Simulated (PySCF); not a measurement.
Stepwise substitution at one centre (Al CH3-NH2). Gas-phase values, no solvent. Strings in code marks are SMILES.

The dipole moment from two functionals at the same geometries (B3LYP-D3(BJ)/def2-TZVP), both in PySCF: PBE-D3(BJ)/def2-TZVP and TPSSh-D3(BJ)/def2-TZVP. 

| species | PBE-D3(BJ)/def2-TZVP (D) |
|---|---|
| 0 of 3 CH3 replaced by NH2 (`[CH3][Al]([CH3])[CH3]`) | 0.00 |
| 1 of 3 CH3 replaced by NH2 (`[Al]([CH3])([NH2])[CH3]`) | 0.70 |
| 2 of 3 CH3 replaced by NH2 | 0.64 |
| 3 of 3 CH3 replaced by NH2 (`[NH2][Al]([NH2])[NH2]`) | 0.00 |

### Question
What does TPSSh-D3(BJ)/def2-TZVP give for each?

### Answer

- 0 of 3 CH3 replaced by NH2 (`[CH3][Al]([CH3])[CH3]`): 0.00
- 1 of 3 CH3 replaced by NH2 (`[Al]([CH3])([NH2])[CH3]`): 0.70
- 2 of 3 CH3 replaced by NH2: 0.66
- 3 of 3 CH3 replaced by NH2 (`[NH2][Al]([NH2])[NH2]`): 0.00
Over these rows, which are the whole series, PBE minus TPSSh-D3(BJ): mean -0.01 D, from -0.02 D to 0.00 D.
